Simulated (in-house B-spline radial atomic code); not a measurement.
A calculation on Rn12+ (with a hole in an inner shell): its settings, and results tabulated from the run. Level of theory: Dirac-Hartree-Fock, average of the jj configuration, Fermi nucleus of rms radius 5.6915 fm; calculated with a radial B-spline atomic code at the basis-set limit.

In the input, a minus or plus after the letter marks the j = l - 1/2 or j = l + 1/2 subshell.

Command:
```bash
python run_scf.py task.json out
```
Settings (nuclear radius in fm, mass in u):
```
Z                86
configuration    1s2 2s2 2p6 3s2 3p-2 3p+3 3d10 4s2 4p6 4d10 4f14 5s2 5p6 5d7
hamiltonian      dirac
method           hf
spin_polarised   False
nucleus          fermi
rms_radius       5.6915
atomic_mass      222.01758
speed_of_light   137.035999084
```

Output (hartree, bohr):
```
 radial grid: 64 intervals, B-splines of order 8, outer radius 11.4173 bohr

 iter        energy (Eh)    residual
    1      -23405.305469    1.32e+00
    2      -23424.262932    7.79e-01
    3      -23429.986816    1.47e-01
    4      -23430.279980    4.58e-02
    5      -23430.296161    1.90e-02
    6      -23430.300080    4.21e-03
    7      -23430.300138    1.68e-04
    8      -23430.300138    1.08e-05
    9      -23430.300138    6.46e-07

 total energy                    -23430.30014
 kinetic                           27766.7329
 electron-nucleus                 -59092.3669
 electron-electron                  7895.3339

 first-order corrections (not in the total)
   Gaunt                            32.4813
   retardation                      -3.4179
   frequency dependence             -0.6869
   self-energy                      25.4347
   Uehling                          -5.7590
   Wichmann-Kroll                    0.2825
   recoil                            0.0341

 orbital      occ     eigenvalue          <r>       <r^2>       <1/r>       r_max    small
 1s1/2      2.000     -3652.9756     0.015042 0.000315254     109.176    0.009128  1.09e-01
 2s1/2      2.000      -679.7935    0.0624646  0.00468863     27.2565     0.05361  2.54e-02
 2p1/2      2.000      -653.5708    0.0510611  0.00328181     27.1671     0.03893  2.55e-02
 2p3/2      4.000      -552.0361     0.060488   0.0044589     21.0724     0.04709  2.21e-02
 3s1/2      2.000      -176.2681     0.161906    0.030147     10.0112      0.1506  8.68e-03
 3p1/2      2.000      -164.7670     0.152752   0.0272984     9.91194      0.1401  8.62e-03
 3p3/2      3.000      -141.5039     0.170231   0.0337329     8.29612      0.1565  7.61e-03
 3d3/2      4.000      -122.5690     0.146956   0.0253392     8.20027      0.1209  7.50e-03
 3d5/2      6.000      -117.5376     0.151981   0.0269776     7.85932      0.1253  7.25e-03
 4s1/2      2.000       -49.8172     0.353591    0.141158     4.28109      0.3361  3.07e-03
 4p1/2      2.000       -44.5569     0.353172    0.141935     4.17478      0.3328  2.97e-03
 4p3/2      4.000       -38.4815      0.38569    0.169223     3.66823      0.3644  2.67e-03
 4d3/2      4.000       -29.9649     0.385794    0.171602     3.45713       0.353  2.42e-03
 4d5/2      6.000       -28.8097     0.396306    0.180832     3.33609      0.3625  2.32e-03
 4f5/2      6.000       -17.5967     0.390461    0.179193     3.05827      0.3124  2.00e-03
 4f7/2      8.000       -17.2877     0.396167    0.184317     3.00983       0.317  1.95e-03
 5s1/2      2.000       -15.8582     0.751689    0.629784     1.85519      0.7106  9.12e-04
 5p1/2      2.000       -13.7661     0.783206    0.686108     1.75909      0.7341  8.42e-04
 5p3/2      4.000       -12.3830     0.849309    0.805627     1.58204      0.7982  7.46e-04
 5d3/2      2.800        -9.2725     0.941118    0.996513      1.3975      0.8666  6.06e-04
 5d5/2      4.200        -9.0574     0.964002     1.04471     1.35688      0.8886  5.80e-04
```

Time taken, with all properties: 1.1 s on 1 thread of Intel(R) Xeon(R) Platinum 8559C (shared host).

For the Dirac Hamiltonian the kinetic term is c α·p + (β - 1)c².
